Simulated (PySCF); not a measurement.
Compound: C5H17NSi3.
Structure used (PBE0-D3(BJ)/def2-SVP), in Å, numbered top down from 1:
```
atom  x, y, z in Å
Si1   -4.0132    0.3131   -0.0680
C2    -2.1858    0.7449   -0.1730
Si3   -1.5335    0.6802   -1.9396
Si4   -1.1236   -0.3890    0.8994
N5     0.5360   -0.3579    0.4063
C6     1.2793   -1.4765   -0.1635
C7     2.5304   -0.8204   -0.7351
C8     2.8017    0.2934    0.2705
C9     1.3982    0.8041    0.5963
H10   -4.4268    0.0724    1.3510
H11   -4.8571    1.4141   -0.6262
H12   -4.2856   -0.9344   -0.8473
H13   -2.0699    1.7803    0.1969
H14   -1.2990   -0.7407   -2.3452
H15   -0.2569    1.4440   -2.0815
H16   -2.5259    1.2652   -2.8977
H17   -1.5997   -1.7971    0.7405
H18   -1.2730    0.0422    2.3276
H19    1.5581   -2.2259    0.6048
H20    0.6941   -2.0053   -0.9335
H21    2.3075   -0.3905   -1.7257
H22    3.3682   -1.5234   -0.8510
H23    3.2703   -0.1266    1.1756
H24    3.4637    1.0841   -0.1110
H25    1.1190    1.6315   -0.0862
H26    1.3348    1.2031    1.6250
```

Level: PBE0/pcSseg-1 in PySCF, non-relativistic, on one gas-phase PBE0-D3(BJ)/def2-SVP geometry that isn't relaxed in the solvent. The solvent is an IEF-PCM continuum (van der Waals radii × 1.2). Specific hydrogen bonds and non-electrostatic terms are outside this model.

Gas phase at PBE0/pcSseg-1: HOMO -6.22 eV, LUMO 0.41 eV, dipole 1.86 D.

Question: What does the continuum do to the energy, the frontier levels and the dipole at PBE0/pcSseg-1 in cyclohexane and acetonitrile?

Answer: 
```json
{"solvent": "cyclohexane", "ε": "2.017", "E(solvent) − E(gas) (kJ/mol)": "-2.07", "polarisation term (kJ/mol)": "-2.17", "distortion of the solute (kJ/mol)": "0.10", "HOMO (eV)": "-6.12", "LUMO (eV)": "0.47", "dipole (D)": "2.03"}
{"solvent": "acetonitrile", "ε": "35.69", "E(solvent) − E(gas) (kJ/mol)": "-5.29", "polarisation term (kJ/mol)": "-6.02", "distortion of the solute (kJ/mol)": "0.73", "HOMO (eV)": "-6.05", "LUMO (eV)": "0.51", "dipole (D)": "2.30"}
```

Polarisation term: ½ Σ q·V over the induced surface charges. Distortion: the rise of the solute's own energy as its density leaves the gas-phase optimum. From cyclohexane to acetonitrile the lowering changes by a factor 2.56, Onsager's factor (ε − 1)/(2ε + 1) by 2.37 and ε itself by 17.7.

Question: Which radius a makes the point-dipole formula ΔE = −[(ε − 1)/(2ε + 1)]·μ²/a³ give the value in acetonitrile, with the gas-phase dipole?

Answer: μ = 0.732 au and |ΔE| = 0.00202 Eh give a = 2.66 Å; the farthest nucleus lies 4.86 Å from the centroid of the nuclei, so such a sphere wouldn't even hold the nuclei. The formula assumes a rigid point dipole at the centre of a sphere.

Question: Give the dipole vector in the frame of the coordinates (D, pointing from negative to positive charge), gas and acetonitrile.

Answer: Gas (1.80, 0.41, 0.24), solvent (2.17, 0.69, 0.29). Its length changes by +23 % and its direction by 5°.

Question: Which Hirshfeld charges (PBE0/pcSseg-1) respond most in acetonitrile (means over atoms taken as equivalent)?

Answer: 
```tsv
atoms	environment	gas (e)	solvent (e)	change
H13	methine hydrogen	+0.045	+0.054	+0.009
H17/H18	Si–H hydrogen	-0.082	-0.086	-0.004
C2	sp3 carbon bound to silicon	-0.286	-0.284	+0.002
H10 (×6)	Si–H hydrogen	-0.078	-0.080	-0.002
H21/H22/H23/H24	methylene hydrogen	+0.041	+0.043	+0.002
H19/H20/H25/H26	methylene hydrogen	+0.031	+0.032	+0.001
N5	silicon-bound nitrogen	-0.173	-0.174	-0.001
Si4	SiH2 silicon	+0.352	+0.351	-0.001
```

Question: How do the nuclear quadrupole coupling constants eQVzz/h respond in acetonitrile?

Answer: 
| nucleus | Q (barn) | gas (MHz) | solvent (MHz) | η gas | η solvent |
| --- | --- | --- | --- | --- | --- |
| 14N at N5 | 0.02044 | -5.65 | -5.60 | 0.38 | 0.37 |

On one thread, Arm Neoverse V2 (aarch64), shared host with 96 logical CPUs at a one-minute load of 72, this took 77 s wall and 1.5 GiB of memory at its peak. This is the whole shielding run at PBE0/pcSseg-1 in acetonitrile, SCF included.
